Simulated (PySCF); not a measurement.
## Variants of one PySCF input: As2

Base input, run as `OMP_NUM_THREADS=1 python input.py` with PySCF 2.14:

```python
from pyscf import gto, dft

mol = gto.M(
    atom='As 0 0 0; As 0 0 2.35',
    basis='cc-pvdz-dk',
    charge=0,
    spin=0,
    verbose=4,
)
mf = dft.UKS(mol, xc='wb97x')
mf = mf.sfx2c1e()
mf.kernel()
mf.dip_moment()
print('orbital energies (hartree):', [e[max(0, n-3):n+3].round(4) for e, n in zip(mf.mo_energy, mol.nelec)])
```

Base result: E(SCF) = -4521.465931 Eh, 7 cycles, μz(SCF) = 0.00 D. The bond length is a typed value, not an optimised one. No search for the lowest solution was made.

Hardware: Intel Xeon Platinum 8259CL @ 2.50GHz, 1 thread, shared host. Wall time 10 s.

Each row names what differs from the base; energies in brackets are changes from the base.

| change | result | wall time (s) |
| --- | --- | --- |
| geometry: bond 2.35 → bond 0 [unsound on purpose] | stops with RuntimeError (Ill geometry) | 0.67 |
| spin-free X2C: on → off [unsound on purpose] | E(SCF) = -4443.603356 Eh, 7 cycles, μz(SCF) = 0.00 D | 10 |
| functional: wb97x → hcth407 | E(SCF) = -4523.635908 Eh, 7 cycles, μz(SCF) = 0.00 D | 4 |
| functional: wb97x → hf,lyp | E(SCF) = -4521.017649 Eh, 7 cycles, μz(SCF) = 0.00 D | 4 |
| spin (2S): 0 → 4 [a high spin state] | E(SCF) = -4521.392672 Eh (+1.9935 eV), 8 cycles, ⟨S²⟩ = 6.006, μz(SCF) = 0.00 D | 11 |
| point-group symmetry: off → on | E(SCF) = -4521.465931 Eh (+0.0000 eV), 7 cycles, μz(SCF) = 0.00 D | 10 |
| geometry: bond 2.35 → bond 7.05 [stretched restricted solution, likely unstable] | E(SCF) = -4520.999724 Eh (+12.6862 eV), 9 cycles, μz(SCF) = 0.00 D | 8.3 |
| functional: wb97x → m06l | E(SCF) = -4521.210989 Eh, 7 cycles, μz(SCF) = 0.00 D | 5.4 |
| charge: 0 → 1; spin (2S): 0 → 1 [another spin of the ion may lie lower] | E(SCF) = -4521.137165 Eh (+8.9462 eV), 8 cycles, ⟨S²⟩ = 0.751 | 11 |
| functional: wb97x → m062x | E(SCF) = -4521.520235 Eh, 7 cycles, μz(SCF) = 0.00 D | 5.5 |
